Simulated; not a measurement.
Reaction (silylene formation by 1,1-elimination): `B[SiH2]CCl` → `BCCl` + `[SiH2]`

Isolated molecules relaxed with PBE0-D4/def2-TZVP; ΔE leaves out vibrations. CBS: MP2 limit from def2 TZ/QZ plus the TZ coupled-cluster correction, frozen cores. This one scheme is used for every species. Functionals use def2-TZVPP. HSE06 is defined as in plane-wave codes. One conformer a species, not always the lowest. Close contacts that the SMILES don't draw, and that count in the energies: Cl···B 2.22 Å in `B[SiH2]CCl`.

```json
{"level": "B97M-V", "ΔE (kJ/mol)": "198.0", "difference from CCSD(T)/CBS": "-5.5"}
{"level": "r2SCANh-D4", "ΔE (kJ/mol)": "226.9", "difference from CCSD(T)/CBS": "23.4"}
{"level": "r2SCAN0-D4", "ΔE (kJ/mol)": "225.7", "difference from CCSD(T)/CBS": "22.2"}
{"level": "ωB97X-V", "ΔE (kJ/mol)": "210.9", "difference from CCSD(T)/CBS": "7.4"}
{"level": "ωB97M-V", "ΔE (kJ/mol)": "198.0", "difference from CCSD(T)/CBS": "-5.5"}
{"level": "B2PLYP", "ΔE (kJ/mol)": "190.7", "difference from CCSD(T)/CBS": "-12.8"}
{"level": "r2SCAN", "ΔE (kJ/mol)": "225.4", "difference from CCSD(T)/CBS": "21.9"}
{"level": "r2SCANh", "ΔE (kJ/mol)": "224.2", "difference from CCSD(T)/CBS": "20.7"}
{"level": "HSE06", "ΔE (kJ/mol)": "215.7", "difference from CCSD(T)/CBS": "12.2"}
{"level": "RPA@PBE/def2-TZVPP", "ΔE (kJ/mol)": "181.6", "difference from CCSD(T)/CBS": "-21.9"}
{"level": "MP2/def2-SVP", "ΔE (kJ/mol)": "199.1", "difference from CCSD(T)/CBS": "-4.4"}
{"level": "CCSD/def2-SVP", "ΔE (kJ/mol)": "172.9", "difference from CCSD(T)/CBS": "-30.6"}
{"level": "CCSD/def2-TZVPP", "ΔE (kJ/mol)": "184.9", "difference from CCSD(T)/CBS": "-18.6"}
{"level": "HF/def2-QZVPP", "ΔE (kJ/mol)": "140.6", "difference from CCSD(T)/CBS": "-62.9"}
{"level": "SCS-MP2/def2-QZVPP", "ΔE (kJ/mol)": "200.7", "difference from CCSD(T)/CBS": "-2.8"}
{"level": "MP2/CBS(def2)", "ΔE (kJ/mol)": "222.8", "difference from CCSD(T)/CBS": "19.3"}
{"level": "CCSD(T)/CBS", "ΔE (kJ/mol)": "203.5", "difference from CCSD(T)/CBS": "0"}
```

Largest T1 diagnostic among the species: 0.014.

From BLYP to BHLYP (50 % exact exchange), in def2-TZVPP and without D4, ΔE moves by +12.7 kJ/mol. The D4 term adds +17.2 kJ/mol with B3LYP and +9.0 kJ/mol with PBE0; it sums over pairs of atoms, weighted by their polarisabilities, and B3LYP, whose exchange is more repulsive, gets the larger term. Leaving LDA and LC-ωPBE aside and taking each functional with its dispersion term where it has one, the values, not all of them listed here, spread over 39.3 kJ/mol, from BLYP-D4 to r2SCAN-D4. LDA lies +47.1 kJ/mol from PBE without D4.

B3LYP here is the variant with VWN-RPA as its local correlation; programs differ in this.

CCSD(T)/CBS has its own doubt, a few kJ/mol and more with outer-core shells, so smaller differences from it don't rank the levels.

Wall times of runs on species here (3 to 10 atoms): CCSD(T)/def2-SVP single point (3 runs), 0.15 to 3.5 s each; CCSD(T)/def2-QZVPP single point, 2.1 s; r2SCAN-D4/def2-TZVPP single point (3 runs), 0.55 to 7 s each; wB97X-V/def2-TZVPP single point (3 runs), 0.7 to 11 s each; PBE0-D4/def2-TZVP relaxation (3 runs), 1.3 to 49 s each; PBE0-D4/def2-TZVP vibrational analysis (3 runs), 0.9 s to 2.9 min each. They ran on 2 threads of Arm Neoverse V1 or Arm Neoverse V2 (where recorded). Some hosts were shared with other jobs. The program was a development build.
